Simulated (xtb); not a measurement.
C₆H₁₇N₂Si, charge +2, doublet, geometry from GFN2-xTB of the parent state (a state made from the parent by changing its charge; the spin is typed, not shown lowest); xtb 6.7.1 with GFN0-xTB.

The xtb input:
```
$ xtb mol.xyz --gfn 0 --chrg 2 --uhf 1 --json

# file mol.xyz
26

C      0.25366984     1.53643358     1.62336986
Si     0.10184553     0.57715978     0.05179822
C      0.26386120     1.72617897    -1.45996569
N     -1.41665354    -0.27679414    -0.11924646
C     -2.59400151     0.37539461    -0.62058099
C     -1.73362300    -1.36142921     0.77178281
N      1.25984090    -0.71239725     0.10144041
C      2.55517453    -0.51112143     0.69150995
C      1.27171034    -1.74932415    -0.89911921
H      0.00927422     2.58337380     1.67580067
H      0.29825445     1.05028802     2.58349626
H     -0.35857494     2.61015670    -1.37187057
H     -0.00167767     1.22099954    -2.38376509
H      1.29036193     2.06528291    -1.55661148
H     -3.22054656    -0.34765693    -1.15245346
H     -2.31392423     1.16790131    -1.30631951
H     -3.19623104     0.80910193     0.18839840
H     -0.81325810    -1.79744963     1.14639509
H     -2.30320628    -2.12830908     0.23725211
H     -2.33871686    -1.02340860     1.62202806
H      2.48515752     0.25852465     1.45509535
H      3.30062962    -0.19612082    -0.05086734
H      2.90697925    -1.44157892     1.14832838
H      1.57720845    -2.69924582    -0.44744605
H      1.97345564    -1.52206732    -1.71246483
H      0.27591702    -1.86248333    -1.31750929
```

Question: What does xtb print? Leave out banner, timings and long lists.

Answer: 
```
   ID    Z sym.   atoms
    1    6 C      1, 3, 5, 6, 8, 9
    2   14 Si     2
    3    7 N      4, 7
    4    1 H      10-26

           -------------------------------------------------
          |                Calculation Setup                |
           -------------------------------------------------

           -------------------------------------------------
          |                 G F N 0 - x T B                 |
           -------------------------------------------------

          ...................................................
          :                      SETUP                      :
          :.................................................:
          :  # basis functions                  76          :
          :  # atomic orbitals                  75          :
          :  # shells                           53          :
          :  # electrons                        53          :
          :  electronic temp.          300.0000000     K    :
          :  accuracy                    1.0000000          :
          :  -> integral cutoff          0.2500000E+02      :
          :  -> integral neglect         0.1000000E-07      :
          ...................................................

         :::::::::::::::::::::::::::::::::::::::::::::::::::::
         ::                     SUMMARY                     ::
         :::::::::::::::::::::::::::::::::::::::::::::::::::::
         :: total energy             -26.229629433470 Eh    ::
         :: gradient norm              0.041977888538 Eh/a0 ::
         :: HOMO-LUMO gap              0.881427091192 eV    ::
         ::.................................................::
         :: H0 energy                -29.244836722293 Eh    ::
         :: repulsion energy           0.430650645378 Eh    ::
         :: electrostat energy         2.644096716260 Eh    ::
         :: -> Gsolv                   0.000000000000 Eh    ::
         ::    -> Gsasa                0.000000000000 Eh    ::
         ::    -> Gshift               0.000000000000 Eh    ::
         :: dispersion energy         -0.009206011920 Eh    ::
         :: short-range corr.         -0.050334060895 Eh    ::
         :: add. restraining           0.000000000000 Eh    ::
         :: total charge               2.000000000000 e     ::
         :::::::::::::::::::::::::::::::::::::::::::::::::::::

           -------------------------------------------------
          |                Property Printout                |
[...]
 ---------------------------------------------------------------------------
     1   6 C    3.098 --    10 H    0.975    11 H    0.974     2 Si   0.922
                             4 N    0.138
     2  14 Si   3.844 --     3 C    0.930     1 C    0.922     4 N    0.916
                             7 N    0.846
     3   6 C    3.907 --    12 H    0.963    13 H    0.963    14 H    0.960
                             2 Si   0.930
     4   7 N    3.215 --     5 C    0.998     6 C    0.996     2 Si   0.916
                             1 C    0.138     7 N    0.108
     5   6 C    3.941 --     4 N    0.998    16 H    0.976    15 H    0.965
                            17 H    0.963
     6   6 C    3.942 --     4 N    0.996    18 H    0.974    19 H    0.967
                            20 H    0.964
     7   7 N    3.149 --     8 C    1.023     9 C    1.020     2 Si   0.846
                             4 N    0.108
     8   6 C    3.941 --     7 N    1.023    21 H    0.969    23 H    0.956
                            22 H    0.944
     9   6 C    3.942 --     7 N    1.020    26 H    0.975    24 H    0.956
                            25 H    0.946
    10   1 H    0.992 --     1 C    0.975
    11   1 H    0.991 --     1 C    0.974
    12   1 H    0.983 --     3 C    0.963
    13   1 H    0.983 --     3 C    0.963
    14   1 H    0.986 --     3 C    0.960
    15   1 H    0.981 --     5 C    0.965
    16   1 H    0.981 --     5 C    0.976
    17   1 H    0.976 --     5 C    0.963
    18   1 H    0.986 --     6 C    0.974
    19   1 H    0.982 --     6 C    0.967
    20   1 H    0.977 --     6 C    0.964
    21   1 H    0.983 --     8 C    0.969
    22   1 H    0.975 --     8 C    0.944
    23   1 H    0.980 --     8 C    0.956
    24   1 H    0.981 --     9 C    0.956
    25   1 H    0.976 --     9 C    0.946
    26   1 H    0.986 --     9 C    0.975
 ---------------------------------------------------------------------------

Topologies differ in total number of bonds
Writing topology from bond orders to xtbtopo.mol

 dipole moment from electron density (au)
     X       Y       Z
   1.2939   1.6503   2.5849  total (Debye):    8.460

           -------------------------------------------------
          | TOTAL ENERGY              -26.229629433470 Eh   |
          | GRADIENT NORM               0.041977888538 Eh/α |
          | HOMO-LUMO GAP               0.881427091192 eV   |
           -------------------------------------------------

normal termination of xtb
```
